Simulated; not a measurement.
Input (B3LYP-D3(BJ)/def2-TZVP):

Input:
```yaml
crystal:
  periodic: [false, false, false]
  atoms:
    - {symbol: Sb, position_ang: [1.23283945, 0.01368079, -0.01827912]}
    - {symbol: Sb, position_ang: [-1.28817595, -0.01616200, -0.02147855]}
basis:
  gaussian:
    orbitals: def2-TZVP
hamiltonian:
  xc: b3lyp
  dispersion: d3bj
total_charge: -1
magnetization: {spin_polarized: true, initial_magnetization: 1}
relax: {f_tol: 0.002, max_steps: 150}
```

End of the output:

```
reference -13081.60746218 eV, -480.7402072029 hartree; 24, 23 occupied and 76, 77 virtual orbitals, 872 factors
relax step   3: F+E_penalty+E_count = -13081.73477415 eV  Δ(F+E_penalty+E_count) = -3.683e-2 eV  max|allowed force component| = 5.608e-2 eV/Å  Δτ_max = 0.0382 Å  (43 SCF iters, accepted)
these checks for a lower state are left out or cut short: starts, cluster_reference, orbital_swaps, neighbouring_geometries, increment
integrals: 0.03 GiB planned
872 factors; their error is unknown
mean field: 0.42 GiB planned
mean field -13081.60737584 eV, -480.7402040301 hartree, gradient 2.6e-5 eV, S^2 0.753565; 0 other end points of the search recorded, 0 dependent functions left out
the calculation of the forces begins
reference -13081.60753916 eV, -480.7402100322 hartree; 24, 23 occupied and 76, 77 virtual orbitals, 872 factors
relax step   4: F+E_penalty+E_count = -13081.73488451 eV  Δ(F+E_penalty+E_count) = -1.104e-4 eV  max|allowed force component| = 1.778e-2 eV/Å  Δτ_max = 0.0029 Å  (42 SCF iters, accepted)
these checks for a lower state are left out or cut short: starts, cluster_reference, orbital_swaps, neighbouring_geometries, increment
integrals: 0.03 GiB planned
872 factors; their error is unknown
mean field: 0.42 GiB planned
mean field evaluation 64: about -13081.6074 eV, gradient 1.8e-3 eV
mean field -13081.60739595 eV, -480.7402047693 hartree, gradient 1.9e-5 eV, S^2 0.753567; 0 other end points of the search recorded, 0 dependent functions left out
the calculation of the forces begins
reference -13081.60755929 eV, -480.7402107718 hartree; 24, 23 occupied and 76, 77 virtual orbitals, 872 factors
relax step   5: F+E_penalty+E_count = -13081.73489664 eV  Δ(F+E_penalty+E_count) = -1.213e-5 eV  max|allowed force component| = 1.452e-4 eV/Å  Δτ_max = 0.0007 Å  (42 SCF iters, accepted)
integrals: 0.03 GiB planned
872 factors; their error is unknown
mean field: 0.42 GiB planned
mean field evaluation 96: about -13081.5213 eV, gradient 3.2e0 eV
mean field -13081.60739595 eV, -480.7402047693 hartree, gradient 1.9e-5 eV, S^2 0.753567; 4 other end points of the search recorded, 0 dependent functions left out
the calculation of the forces begins
reference -13081.60755929 eV, -480.7402107718 hartree; 24, 23 occupied and 76, 77 virtual orbitals, 872 factors
Total energy: -13081.73505998 eV, -480.7448963358 hartree
Atom 0 at     1.268894     0.014108    -0.018233 Å, force    -0.000145    -0.000002    -0.000000 eV/Å
Atom 1 at    -1.324231    -0.016589    -0.021524 Å, force     0.000145     0.000002     0.000000 eV/Å
Dipole moment:    -0.000000     0.000000    -0.000000 e Å
```
